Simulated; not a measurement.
A geometry relaxed with B3LYP-D3(BJ)/def2-TZVP, charge 0, multiplicity 1:

```xyz
11

C     -1.1015    -0.3504     0.1601
C      0.3240    -0.2708    -0.3022
H     -0.8947     1.2391    -1.3975
N      1.3407    -0.2407     0.7177
H      1.5949    -1.1772     1.0095
H      2.1800     0.2195     0.3852
H     -1.8017    -0.9264    -0.4295
C     -0.5634     0.9342    -0.4141
H     -0.3685     1.7420     0.2776
H      0.5501    -0.7829    -1.2359
H     -1.2600    -0.3863     1.2290
```

Problem. Write the SMILES of this molecule.

Solution. `NC1CC1`
